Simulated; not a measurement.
Reactions of GaH₆NOSi, SMILES `[NH2][GaH][O][SiH3]`.

Computed with an electronic-structure code on PBE0-D4/def2-TZVP structures; ΔE is electronic, products minus reactants. CCSD(T)/CBS is the MP2 limit (def2-TZVPP, def2-QZVPP) plus CCSD(T) − MP2 in def2-TZVPP, frozen cores. This one scheme is used for every species. Functionals use def2-TZVPP. Open shells (•) are unrestricted, without spin–orbit coupling. For Ga outer-core shells are correlated without core-valence functions, which leaves a few kJ/mol of doubt a bond. Scalar relativity is left out up to krypton. One conformer a species, not always the lowest.

| reaction | ωB97X-V (kJ/mol) | CCSD(T)/CBS(def2) (kJ/mol) |
| --- | --- | --- |
| `[NH2][GaH][O][SiH3]` + `NB(O)O` → `NB(O)O[SiH3]` + `[NH2][GaH][OH]` | 15 | 14 |
| `[NH2][GaH][O][SiH3]` + `[OH][Ga]([F])[F]` → `[F][Ga]([F])[O][SiH3]` + `[NH2][GaH][OH]` | 10 | 9 |
| `[NH2][GaH][O][SiH3]` + `CC(O)F` → `CC(F)[O][GaH][NH2]` + silanol | 15 | 15 |
| `[NH2][GaH][O][SiH3]` + `F[C](F)F`• → `[NH2][Ga][O][SiH3]`• + trifluoromethane | -102 | -108 |
| `[NH2][GaH][O][SiH3]` + `CCF` → `C[CH](F)[GaH][NH2]` + silanol | 114 | 111 |
| `[NH2][GaH][O][SiH3]` + `NCF` → `FCN[SiH3]` + `[NH2][GaH][OH]` | 65 | 65 |
| `[NH2][GaH][O][SiH3]` + H₂O → `[NH2][GaH][OH]` + silanol | 20 | 23 |
| `[NH2][GaH][O][SiH3]` + `COB(N)O` → `COB(N)O[SiH3]` + `[NH2][GaH][OH]` | 17 | 16 |
| `[NH2][GaH][O][SiH3]` + `OC1[SiH2]S1` → `[SiH3]OC1[SiH2]S1` + `[NH2][GaH][OH]` | 26 | 25 |
| `[NH2][GaH][O][SiH3]` + `OB(S)S` → `[SiH3]OB(S)S` + `[NH2][GaH][OH]` | 18 | 15 |

Largest T1 diagnostic: 0.016, for `[NH2][Ga][O][SiH3]`•.

Wall times of runs on species here (3 to 14 atoms): PBE0-D4/def2-TZVPP single point (23 runs), 0.2 to 10 s each on 2 to 4 threads, plus one NVIDIA H100 GPU for 2 of the runs; PBE0-D4/def2-TZVP vibrational analysis (18 runs), 0.8 s to 3.9 min each on 2 to 4 threads, plus one NVIDIA H100 GPU for one of the runs. They ran on various AMD EPYC, Arm Neoverse and Intel Xeon processors (where recorded). Some hosts and some GPUs were shared, and the program was a development build.
